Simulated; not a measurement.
Values are calculated unless marked as measured or tabulated.
All-electron atom: the silicon ion Si+ in [Ne] 3p3 (not the ground configuration).

Code: a radial shooting solver on a logarithmic mesh with Libxc functionals. Model: scalar-relativistic Kohn-Sham, SCAN, spin-polarised, spherical densities, finite nucleus; open shells are filled with parallel spins first; meta-GGA in the generalised Kohn-Sham scheme; Fermi nuclear charge, rms radius 3.1224 fm.

Energy parts (hartree):
| part | energy |
|---|---|
| total | -289.25063 |
| kinetic | 290.01901 |
| electron-nucleus | -685.25236 |
| Hartree | 126.59105 |
| exchange-correlation | -20.60833 |

Orbitals (lengths in bohr, moments of r in powers of bohr; r(90%) holds 90 % of the orbital's charge):
orbital  occ.  eigenvalue (hartree)     <r>  r(90%)      <r^4>
1s up       1             -66.50787  0.1113   0.199  0.0007239
1s down     1             -66.49114  0.1113   0.199  0.0007231
2s up       1              -5.72697  0.5647   0.889     0.2682
2s down     1              -5.71668  0.5655   0.890     0.2671
2p up       3              -4.04587  0.5352   0.898     0.2913
2p down     3              -4.02458  0.5348   0.896     0.2834
3p up       3              -0.51814   2.346    3.56      67.49

The highest occupied level is 3p up at -14.099 eV. Summed over all electrons, <r^2> = 22.09 bohr^2, which gives a Langevin (diamagnetic) susceptibility term of -17.5 x 10^-6 cm^3/mol. The spin density at the nucleus is 0.0717 e/bohr^3 (1s -0.2922, 2s 0.3639).

The calculation behind this took 0.12 s of wall time on one thread (processor not recorded).
